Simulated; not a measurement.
`C/C=[CH]/[GeH3]` → `C[CH]1[CH2][GeH2]1`  (isomerisation)

Isolated molecules relaxed with PBE0-D4/def2-TZVP; ΔE leaves out vibrations. CCSD(T)/CBS adds triple-zeta CCSD(T) − MP2 to the extrapolated MP2 energy (def2 sets, frozen cores). Functionals use def2-TZVPP. For Ge outer-core shells are correlated without core-valence functions, which leaves a few kJ/mol of doubt a bond. Scalar relativity is left out up to krypton.

```tsv
level	ΔE (kJ/mol)
PBE0-D4	40.1
B2PLYP	56.5
PBE	41.5
r2SCAN	44.6
MP2/def2-TZVPP	38.3
SCS-MP2/def2-TZVPP	50.6
HF/def2-QZVPP	90.8
MP2/def2-QZVPP	34.4
```

What does CCSD(T)/CBS give? (Best estimate.)

Computed: +44.3 kJ/mol. The listed levels differ from it by -4.2, 12.2, -2.8, 0.3, -6.0, 6.3, 46.5, -9.9 kJ/mol.

Largest T1 diagnostic among the species: 0.011.

In def2-TZVPP, CCSD(T) changes the Hartree–Fock value by −39.5 kJ/mol (the triples alone add −3.4 kJ/mol) and MP2 changes it by −52.4 kJ/mol.

CCSD(T)/CBS has its own doubt, a few kJ/mol and more with outer-core shells, so smaller differences from it don't rank the levels.

Wall times of runs on species here (12 atoms): PBE0-D4/def2-TZVPP single point (2 runs), 3.5 to 4.1 s each; CCSD(T)/def2-TZVPP single point (2 runs), 3.6 to 3.8 min each. They ran on 4 threads of Arm Neoverse V1. The hosts were shared, so the times are rough. The program was a development build.
